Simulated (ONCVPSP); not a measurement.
## PBE ONCV dataset for Ga, scalar-relativistic all-electron reference.

| Quantity | Value |
| --- | --- |
| Element | Ga (Z = 31) |
| Generator | ONCVPSP 4.0.1 |
| Type | optimised norm-conserving Vanderbilt (ONCV) |
| Functional | PBE |
| Relativity | scalar-relativistic |
| Frozen core | [Ne] |
| Valence charge | 21 |
| Reference configuration | 3s2 3p6 3d10 4s2 4p1 |
| Partial waves | 3s+4s: rc 1.25 bohr, ncon 4, nbas 7, qcut 10 1/bohr, 2 projectors; 3p+4p: rc 1.15 bohr, ncon 4, nbas 7, qcut 14.6 1/bohr, 2 projectors; 3d: rc 1.20 bohr, ncon 3, nbas 8, qcut 13.8 1/bohr, 2 projectors, debl 1.1 Ha; f scattering state at 0.34 Ha: rc 0.95 bohr, ncon 4, nbas 7, qcut 10.4 1/bohr, 3 projectors, debl 1.7 Ha |
| Local potential | polynomial inside 0.90 bohr (lpopt 5, dvloc0 0 Ha) |
| Core correction | Teter function, parameters optimised by the program |

All-electron outer shells of the reference configuration (PBE, scalar-relativistic, ld1.x):

| shell | level (eV) | outermost node (bohr) | outermost maximum (bohr) |
| --- | --- | --- | --- |
| 2s | -1262.33 | 0.07 | 0.18 |
| 2p | -1098.84 | – | 0.15 |
| 3s | -148.13 | 0.27 | 0.56 |
| 3p | -98.86 | 0.24 | 0.56 |
| 3d | -19.15 | – | 0.53 |
| 4s | -8.95 | 0.81 | 1.90 |
| 4p | -2.58 | 0.87 | 2.53 |

Calculated quality:

```json
{
 "Cutoffs needed": "72 Ha and 81 Ha (the cutoffs (Ha) at which the residual kinetic energy of the hardest occupied pseudo-wave falls to 1 and 0.1 mHa per electron)",
 "Ghost test": "ghosts flagged at negative energy: f at -23.3 eV; GHOST(+) flags only above 600 eV; a true bound ghost makes a file unfit for plane-wave use",
 "Configuration tests": "1 of 4 tests not solved or not reliable",
 "rms error of d²Exc/dni dnj": "3.07 mHa without and 0.67 mHa with the model core"
}
```

Generation and tests took about 8.6 s on one core of a shared server CPU.
